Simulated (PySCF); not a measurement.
## Nuclear quadrupole coupling in `C=C/C=C(/C=C)CN`

C7H11N.
SMILES with atom numbers: `[CH2:1]=[CH:2]/[CH:3]=[C:4](/[CH:5]=[CH2:6])[CH2:7][NH2:8]` (hydrogens: H9, H10 on C1; H11 on C2; H12 on C3; H13 on C5; H14, H15 on C6; H16, H17 on C7; H18, H19 on N8)

Structure used (GFN2-xTB), in Å, numbered top down from 1:
```xyz
19
C7H11N angstrom
C     -3.327   -0.582    0.349
C     -2.127   -0.004    0.328
C     -0.899   -0.753    0.283
C      0.363   -0.277    0.226
C      1.464   -1.218    0.130
C      2.731   -0.904   -0.128
C      0.697    1.193    0.225
N      1.102    1.613   -1.115
H     -3.437   -1.654    0.339
H     -4.237   -0.007    0.375
H     -2.066    1.076    0.333
H     -1.031   -1.829    0.280
H      1.190   -2.258    0.265
H      3.042    0.109   -0.308
H      3.491   -1.664   -0.195
H      1.546    1.364    0.894
H     -0.153    1.772    0.618
H      1.283    2.612   -1.129
H      0.358    1.421   -1.777
```

Field gradients from the PBE0/pcSseg-1 density (PySCF, non-relativistic), principal values in atomic units, ordered |Vxx| ≤ |Vyy| ≤ |Vzz|:

```csv
atom,Vxx,Vyy,Vzz
N8,0.4951,0.6869,-1.1820
```

Question: Find the asymmetry η = (Vxx − Vyy)/Vzz and the couplings χ = eQV/h (234.96 MHz × Q in barn × V in au), with Q(14N) = 0.02044 b.

Answer: 
```tsv
atom	environment	nucleus	η	χzz (MHz)	χxx (MHz)	χyy (MHz)
N8	primary amine nitrogen	14N	0.16	-5.68	2.38	3.30
```

Question: What is Vzz at N8 in SI units (1 au = 9.71736 × 10²¹ V/m²)?

Answer: -1.1820 au = -11.486 × 10²¹ V/m².

Question: And the gradient at the other heavy atoms, for which no coupling is worked out here?

Answer: 
```
atom                      environment  Vzz (au)     η
  C1             terminal =CH2 carbon     0.310  0.36
  C2                 alkene CH carbon     0.340  0.42
  C3                 alkene CH carbon     0.292  0.44
  C4  fully substituted alkene carbon     0.318  0.44
  C5                 alkene CH carbon     0.308  0.61
  C6             terminal =CH2 carbon     0.335  0.30
  C7     sp3 carbon bound to nitrogen     0.191  0.49
```

Question: What couplings would deuterons (Q(2H) = 0.00286 b) have in place of the hydrogens, at this geometry?

Answer: 
```json
{"atom": "H9", "bonded to": "C1", "bond length (Å)": "1.078", "Vzz (au)": "0.3353", "η": "0.06", "χzz (kHz)": "225"}
{"atom": "H10", "bonded to": "C1", "bond length (Å)": "1.076", "Vzz (au)": "0.3383", "η": "0.05", "χzz (kHz)": "227"}
{"atom": "H11", "bonded to": "C2", "bond length (Å)": "1.081", "Vzz (au)": "0.3254", "η": "0.06", "χzz (kHz)": "219"}
{"atom": "H12", "bonded to": "C3", "bond length (Å)": "1.084", "Vzz (au)": "0.3177", "η": "0.09", "χzz (kHz)": "213"}
{"atom": "H13", "bonded to": "C5", "bond length (Å)": "1.084", "Vzz (au)": "0.3202", "η": "0.07", "χzz (kHz)": "215"}
{"atom": "H14", "bonded to": "C6", "bond length (Å)": "1.075", "Vzz (au)": "0.3355", "η": "0.06", "χzz (kHz)": "225"}
{"atom": "H15", "bonded to": "C6", "bond length (Å)": "1.077", "Vzz (au)": "0.3379", "η": "0.04", "χzz (kHz)": "227"}
{"atom": "H16", "bonded to": "C7", "bond length (Å)": "1.095", "Vzz (au)": "0.2925", "η": "0.03", "χzz (kHz)": "197"}
{"atom": "H17", "bonded to": "C7", "bond length (Å)": "1.101", "Vzz (au)": "0.2854", "η": "0.03", "χzz (kHz)": "192"}
{"atom": "H18", "bonded to": "N8", "bond length (Å)": "1.015", "Vzz (au)": "0.4000", "η": "0.16", "χzz (kHz)": "269"}
{"atom": "H19", "bonded to": "N8", "bond length (Å)": "1.015", "Vzz (au)": "0.3963", "η": "0.17", "χzz (kHz)": "266"}
```

Geometry: GFN2-xTB, one conformer, isolated molecule. GFN2-xTB bond lengths can be off by several hundredths of an ångström, more for odd bonds, and the gradients follow them. The basis is small and wasn't made for field gradients, so the couplings can be 20 % off.

Timing: the PBE0/pcSseg-1 NMR shielding run behind this (19 atoms in its input) needed 46 s of wall time on one thread of Intel Xeon Platinum 8375C, with a peak memory of 0.85 GiB. The host was shared with other jobs.
